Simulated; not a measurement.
Program: an electronic-structure code.

The input (input.yaml):

```yaml
crystal:
  periodic: [false, false, false]
  atoms:
    - { symbol: B, position_ang: [-0.15278, 0.024846, -0.096086] }
    - { symbol: Br, position_ang: [1.481332, -0.366044, 0.7967] }
    - { symbol: H, position_ang: [-1.12093, -0.62175, 0.192607] }
    - { symbol: H, position_ang: [-0.152123, 0.902648, -0.913521] }
basis:
  gaussian: { orbitals: def2-SVP }
hamiltonian:
  xc: b3lyp
  dispersion: d4
md:
  timestep: 0.5
  n_steps: 25
  ensemble: berendsen
  temperature: 400.0
  initial_velocities: maxwell_boltzmann
  seed: 927164
scf:
  lower_state_search: "off"
```

Command:

```bash
$ dft run input.yaml --threads 1 --pin off --max-ram 2048MiB --backend cpu --events-out ev --progress --plain --runs-dir out
```

What happens when this is run?

The program refused the input.

```
Error: YAML parse error: error: line 16 column 13: unknown variant `berendsen`, expected one of nve, nve_milne, nvt_langevin, nvt_nose_hoover, npt_langevin
  --> <input>:16:13
   |
14 |   timestep: 0.5
15 |   n_steps: 25
16 |   ensemble: berendsen
   |             ^ unknown variant `berendsen`, expected one of nve, nve_milne, nvt_langevin, nvt_nose_hoover, npt_langevin
17 |   temperature: 400.0
18 |   initial_velocities: maxwell_boltzmann
```

The B3LYP-D4/def2-SVP dynamics run behind this (4 atoms in its input) lasted 0.02 s of wall time on one thread of Arm Neoverse V1. The host was shared, so the time is rough. The program was a development build.
